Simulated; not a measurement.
Gas-phase electronic energies from the program, PBE0-D4/def2-TZVP geometries. CBS: MP2 limit from def2 TZ/QZ plus the TZ coupled-cluster correction, frozen cores. DFT in def2-TZVPP. B3LYP here is the variant with VWN-RPA as its local correlation; programs differ in this. HSE06 is defined as in plane-wave codes. Each species was taken in one conformer, which may not be the lowest.

`C=NB(F)Cl` + `CCOC` → `CCOB(F)Cl` + `C=NC`  (formal exchange of groups at a B–N bond)

```
             level  ΔE (kJ/mol)  difference from CCSD(T)/CBS
       LDA (SPW92)        -87.1                          8.6
            PBE-D4        -84.1                         11.6
           BLYP-D4        -83.4                         12.3
          B3LYP-D4        -86.6                          9.1
        r2SCAN0-D4        -91.6                          4.1
          HSE06-D4        -87.7                          8.0
          BHLYP-D4        -90.7                          5.0
      CAM-B3LYP-D4        -89.1                          6.6
           ωB97M-V        -91.9                          3.8
           LC-ωPBE        -89.1                          6.6
RPA@PBE/def2-TZVPP        -93.9                          1.8
     CCSD/def2-SVP        -97.6                         -1.9
  CCSD(T)/def2-SVP        -98.3                         -2.6
    MP2/def2-TZVPP        -97.8                         -2.1
   CCSD/def2-TZVPP        -95.6                          0.1
CCSD(T)/def2-TZVPP        -96.3                         -0.6
       CCSD(T)/CBS        -95.7                            0
```

Largest T1 diagnostic among the species: 0.013.

From BLYP to BHLYP (50 % exact exchange), in def2-TZVPP and without D4, ΔE moves by −8.9 kJ/mol. Leaving LDA and LC-ωPBE aside and taking each functional with its dispersion term where it has one, the values, not all of them listed here, spread over 10.0 kJ/mol, from PBE-QIDH to BLYP-D4. LDA lies −4.9 kJ/mol from PBE without D4. In def2-TZVPP, CCSD(T) changes the Hartree–Fock value by −5.4 kJ/mol (the triples alone add −0.7 kJ/mol) and MP2 changes it by −6.9 kJ/mol.

CCSD(T)/CBS has its own doubt, a few kJ/mol and more with outer-core shells, so smaller differences from it don't rank the levels.

Wall-clock times of runs on species here (7 to 12 atoms): BLYP-D4/def2-TZVPP single point (4 runs), 1.4 to 3.2 s each; PBE-D4/def2-TZVPP single point (4 runs), 1.7 to 6 s each; B3LYP-D4/def2-TZVPP single point (4 runs), 2.5 to 8 s each; CCSD(T)/def2-SVP single point (4 runs), 1.7 to 9.5 s each; wB97M-V/def2-TZVPP single point (4 runs), 6.5 to 17 s each; PBE0-D4/def2-TZVP vibrational analysis (4 runs), 58 s to 5.2 min each. They ran on 2 to 4 threads of AMD EPYC 7B13 or Arm Neoverse V2 (where recorded). Some hosts were shared, so the times are rough. The program was a development build.
